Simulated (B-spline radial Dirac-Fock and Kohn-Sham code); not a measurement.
Method: Dirac-Fock energy differences between relaxed states, corrected for Breit and QED terms. Computed with a B-spline atomic structure program. Free neutral atoms.

Question: Order these X-ray lines by photon energy, lowest first.
A. U Lγ4
B. Th Lγ5
C. Lu Lγ1
D. Lr Lβ15
E. Os Lβ6
F. Md Lη

Answer: C (10141.4 eV), E (10208.9 eV), B (18356.4 eV), F (19991.6 eV), D (21162.8 eV), A (21557.2 eV).
